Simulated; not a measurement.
Question: Neutral mendelevium is in [Rn] 5f(5/2: 6, 7/2: 7) 7s2. Calculated with a radial shooting solver on a logarithmic mesh with Libxc functionals: Dirac Kohn-Sham, BLYP, spin-unpolarised, spherical densities, finite nucleus; Fermi nuclear charge, rms radius of each element as measured or else 0.836 A^(1/3) + 0.57 fm. Sub-shells are occupied by j as written (lower j first in brackets). One electron is removed from 5f7/2, 7s1/2, 6p3/2, 5f5/2 in turn, with full relaxation. Which removal costs least, and what does each cost?

Answer: 7s1/2 6.815 eV; 5f7/2 10.224 eV; 5f5/2 12.478 eV; 6p3/2 26.814 eV. The 7s1/2 electron leaves first.

Time and hardware: 5 timed runs behind this took 0.21 to 3.9 s of wall time each (median 0.21 s), on one thread (processor not recorded).
